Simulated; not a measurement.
Ideal-gas functions of F$_{2}$H$_{2}$SeSi (`F[SiH](F)[SeH]`) at 600 K and 1 bar, from a frequency run at PBE0-D4/def2-TZVP.

Molar mass 147.06 g/mol, point group Cs (symmetry number 1), electronic degeneracy 1, moments of inertia 72.852, 269.43, 317.365 u Å². Harmonic wavenumbers (cm⁻¹, unscaled): 109, 204, 225, 335, 414, 632, 811, 839, 897, 955, 2294, 2439.

Use S(trans) = R[1.5 ln M + 2.5 ln T − 1.1517]; rotational temperatures θ = 24.2544 K / I; S(rot) = R[ln(√π/σ · √(T³/θAθBθC)) + 1.5]; for each mode x = 1.438777 ν̃/T, S = R[x/(eˣ − 1) − ln(1 − e⁻ˣ)] and H = RT x/(eˣ − 1); 1 cm⁻¹ = 0.0119627 kJ/mol; R = 8.31446 J/(mol·K).

Q: By hand: the entropy, in J/(mol·K).

A: Translation 185.6. Rotation: θ = 0.3329, 0.09, 0.0764 K, giving 122.3. Vibration, mode by mode: 19.49, 14.34, 13.54, 10.36, 8.71, 5.61, 3.98, 3.78, 3.38, 3.03, 0.22, 0.16, in all 86.6. Electronic 0.0. Sum 394.5 J/(mol·K).

Q: By hand: H − E and G − E in kJ/mol, counted from the electronic energy.

A: Zero-point energy ½ × 10154 × 0.0119627 = 60.7; thermal vibration 26.4; translation, rotation and pV give 4 RT = 20.0. H − E = 107.1 kJ/mol, and G − E = 107.1 − 600 × 394.5/1000 = -129.6 kJ/mol.

Vibration gives 22 % of the entropy, 19.5 J/(mol·K) of it from the mode under 150 cm⁻¹: soft modes count most, and the harmonic formula is weakest for them. The sum counts one conformer and one mirror image; others add a mixing term.

Wall times of runs on this molecule (6 atoms): PBE0-D4/def2-TZVP relaxation, 32 s; PBE0-D4/def2-TZVP vibrational analysis, 1.8 min. They ran on 2 threads (processor not recorded). The program was a development build.
